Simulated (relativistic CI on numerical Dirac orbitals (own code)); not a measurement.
## Electric-dipole lines of Es⁶⁴⁺

Calculated at this level of theory: Dirac-Coulomb-Breit CI, separate exchange-only KLI orbitals for each configuration, a model potential for QED, unscaled Slater integrals (own radial code, finite nucleus).

CI space (outside the closed core [Ar] 3d10): 4s2 4p5, 4s2 4p4 4d, 4s 4p6, 4s2 4p4 4f, 4s 4p5 4d, 4s 4p5 4f, 4s2 4p3 4d 4f, 4s 4p4 4d2, 4p6 4d, 4p6 4f, 4s 4p4 4f2, 4p5 4d2, 4p4 4d3, 4p4 4d2 4f. Double excitations out of closed p, d and f shells are left out; levels of such configurations are missing from the list, as are those of other unlisted configurations, and high levels can miss mixing partners.

| λ vac (Å) | Lower | Upper | A (s⁻¹) | log gf | S velocity/length |
| --- | --- | --- | --- | --- | --- |
| 16.955 | 4s2 4p5 2P°_3/2 [1] | 4s2 4p4 4d 2P_1/2 [33] | 2.23e+13 | 0.28 | 0.90 |
| 17.002 | 4s2 4p5 2P°_3/2 [1] | 4s2 4p4 4d 2P_3/2 [32] | 1.41e+13 | 0.39 | 0.86 |
| 17.039 | 4s2 4p5 2P°_3/2 [1] | 4s2 4p4 4d 2D_5/2 [31] | 1.40e+13 | 0.56 | 0.90 |
| 18.522 | 4s2 4p4 4d 4D_5/2 [3] | 4s 4p5 4d 2D°_3/2 [72] | 6.79e+12 | 0.14 | 1.05 |
| 18.529 | 4s2 4p4 4d 4F_9/2 [8] | 4s 4p5 4d 2F°_7/2 [107] | 7.39e+12 | 0.48 | 1.05 |
| 18.616 | 4s2 4p4 4d 2F_7/2 [5] | 4s 4p5 4d 2F°_5/2 [71] | 9.51e+12 | 0.47 | 1.05 |
| 18.867 | 4s2 4p4 4d 2D_5/2 [12] | 4s 4p5 4d 2P°_3/2 [123] | 9.22e+12 | 0.29 | 1.07 |
| 18.910 | 4s2 4p4 4d 2D_5/2 [10] | 4s 4p5 4d 2D°_5/2 [112] | 7.97e+12 | 0.41 | 1.10 |
| 19.138 | 4s2 4p4 4d 2F_7/2 [7] | 4s 4p5 4d 2D°_5/2 [90] | 5.53e+12 | 0.26 | 1.09 |
| 19.225 | 4s2 4p4 4d 4D_5/2 [3] | 4s 4p5 4d 4D°_5/2 [56] | 4.52e+12 | 0.18 | 1.07 |
| 19.253 | 4s2 4p4 4d 2F_7/2 [5] | 4s 4p5 4d 4F°_7/2 [57] | 5.36e+12 | 0.38 | 1.11 |
| 19.516 | 4s2 4p4 4d 4F_9/2 [8] | 4s 4p5 4d 4F°_9/2 [83] | 4.90e+12 | 0.45 | 1.12 |
| 32.233 | 4s2 4p4 4d 4D_5/2 [3] | 4s2 4p4 4f 4F°_7/2 [16] | 7.95e+11 | 0.00 | 1.17 |
| 32.243 | 4s2 4p4 4d 2F_7/2 [5] | 4s2 4p4 4f 2G°_9/2 [18] | 1.12e+12 | 0.24 | 1.22 |
| 33.547 | 4s2 4p5 2P°_1/2 [13] | 4s2 4p4 4d 2D_3/2 [40] | 3.01e+12 | 0.31 | 0.80 |
| 33.768 | 4s2 4p5 2P°_3/2 [1] | 4s2 4p4 4d 2D_5/2 [12] | 2.67e+12 | 0.44 | 0.83 |
| 33.810 | 4s2 4p4 4f 2G°_9/2 [18] | 4s2 4p3 4d 4f 2H_11/2 [103] | 2.17e+12 | 0.65 | 0.77 |
| 34.227 | 4s2 4p4 4f 4G°_11/2 [22] | 4s2 4p3 4d 4f 4H_13/2 [118] | 1.70e+12 | 0.62 | 0.78 |
| 34.292 | 4s2 4p5 2P°_3/2 [1] | 4s2 4p4 4d 2P_3/2 [11] | 1.94e+12 | 0.14 | 0.73 |
| 38.280 | 4s2 4p4 4d 4F_9/2 [8] | 4s2 4p4 4f 4G°_11/2 [22] | 7.35e+11 | 0.29 | 1.24 |

Terms are leading LS components. Brackets give the number of a level in order of energy, since labels repeat. The list gives strong lines, with weight on those to low levels, among the lowest 200 of 2463 levels, so that lines to higher ones, which can be the strongest, are missing. Levels whose partners in the same complex of configurations lie outside the list can be far off, and so can their lines. Rates are taken at the computed energies, electric ones in the length gauge. A velocity-to-length ratio far from 1 marks an uncertain rate.

At this charge energies of transitions that change n are usually good to better than 1 %, and those within a shell (Δn = 0) to a few per cent.

LS names give the leading component of a level, which can be under half, so a name can repeat, a term be missing and a line seem to break the LS rules.

The calculation behind this took 1.8 s of wall time on one thread of Arm Neoverse V2. The host was shared with other jobs, which can slow a run.
